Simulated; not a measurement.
**Redistribution: CH2BrF + CHCl2I → CH2FI + CHBrCl2**

Species: CH2BrF (bromofluoromethane) `FCBr`, singlet; CHCl2I (dichloroiodomethane) `ClC(Cl)I`, singlet; CH2FI (fluoroiodomethane) `FCI`, singlet; CHBrCl2 (bromodichloromethane) `ClC(Cl)Br`, singlet. The partners trade Br for I; both sit on C, so the bond types are kept.

Shapes, held fixed at every level: PBE0-D4/def2-TZVP. Programs: an electronic-structure code. The zero-point and thermal change to 298 K, harmonic and unscaled (PBE0-D4/def2-TZVP), is -0.4 kJ/mol.

```
              level                    kind  ΔH(298 K) (kJ/mol)  less CCSD(T)/def2-TZVPP
        HF/def2-SVP            Hartree–Fock                +4.7                     +0.6
   SPW92/def2-TZVPP                     LDA                +2.2                     -1.9
B3LYP-D4/def2-TZVPP           global hybrid                +4.1                      0.0
 wB97X-V/def2-TZVPP  range-separated hybrid                +3.7                     -0.4
  B2PLYP/def2-TZVPP           double hybrid                +3.9                     -0.2
       MP2/def2-SVP     perturbation theory                +4.6                     +0.5
 CCSD(T)/def2-TZVPP   coupled cluster or CI                +4.1                      0.0
```

The highest level, CCSD(T)/def2-TZVPP, gives ΔH(298 K) = +4.1 kJ/mol; the levels span +2.2 to +4.7. The column of differences is taken from that level and isn't an error. No measured value is set beside it here. For atoms past krypton def2 sets carry core potentials with scalar relativity. Relativity is left out for Br unless named. Correlated rows may include outer-core shells of Br, I, which these sets cover unevenly.

Cost: 28 timed runs behind this (inputs of 5 atoms) took 0.4 s to 2.3 min of wall time each (median 3.5 s), on 2 to 4 threads of Arm Neoverse V1 (where recorded). For example: CCSD(T)/def2-SVP single point (4 runs), 0.7 to 2.2 s each; wB97X-V/def2-TZVPP single point (4 runs), 1.9 to 6.5 s each; CCSD(T)/def2-TZVPP single point (4 runs), 4.7 to 27 s each; PBE0-D4/def2-TZVP vibrational analysis (4 runs), 12 to 50 s each. This isn't a like-for-like benchmark. Some hosts were shared with other jobs. The program was a development build.
